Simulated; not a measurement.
Stepwise reaction of `CCB(S)S` with hydrogen chloride, as a gas-phase model of exchange steps in deposition or etching. ΔE in kJ/mol; ΔG adds harmonic PBE0-D4 terms to CCSD(T)/CBS, at 1 bar.

Program: an electronic-structure code. Geometries: PBE0-D4/def2-TZVP. ΔE: electronic, gas phase. CCSD(T)/CBS adds triple-zeta CCSD(T) − MP2 to the extrapolated MP2 energy (def2 sets, frozen cores). This one scheme is used for every species. Functionals use def2-TZVPP. B3LYP here is the variant with VWN-RPA as its local correlation; programs differ in this. Each species was taken in one conformer, which may not be the lowest.

```json
{"step": "1", "reaction": "`CCB(S)S` + HCl → `CCB(S)Cl` + H₂S", "PBE-D4": "-11.8", "B3LYP-D4": "-15.2", "ωB97M-V": "-17.2", "CCSD(T)/CBS": "-14.1", "ΔG(400 K)": "-22.0"}
{"step": "2", "reaction": "`CCB(S)Cl` + HCl → `CCB(Cl)Cl` + H₂S", "PBE-D4": "-8.8", "B3LYP-D4": "-12.0", "ωB97M-V": "-14.6", "CCSD(T)/CBS": "-10.6", "ΔG(400 K)": "-15.2"}
```

Q: By hand: ΔE of the 2 steps together at CCSD(T)/CBS.

A: (-14.1) + (-10.6) = -24.7 kJ/mol, or -12.3 kJ/mol a step.

In ΔE the steps differ by no more than 3.5 kJ/mol. All are downhill at CCSD(T)/CBS. ΔG lies between -22.0 and -15.2 kJ/mol a step. PBE-D4 differs from CCSD(T)/CBS by 1.8 to 2.3 kJ/mol a step. Isolated molecules leave out the surface, adducts and barriers. Largest T1 diagnostic: 0.012.

Wall-clock times of runs on species here (2 to 12 atoms): PBE-D4/def2-TZVPP single point (5 runs), 0.2 to 3.3 s each; B3LYP-D4/def2-TZVPP single point (5 runs), 0.25 to 7 s each; PBE0-D4/def2-TZVP relaxation (5 runs), 0.6 to 33 s each; PBE0-D4/def2-TZVP vibrational analysis (5 runs), 1.5 s to 3.5 min each. They ran on 2 to 4 threads of Arm Neoverse V1 (where recorded). Some hosts were shared, so the times are rough. The program was a development build.
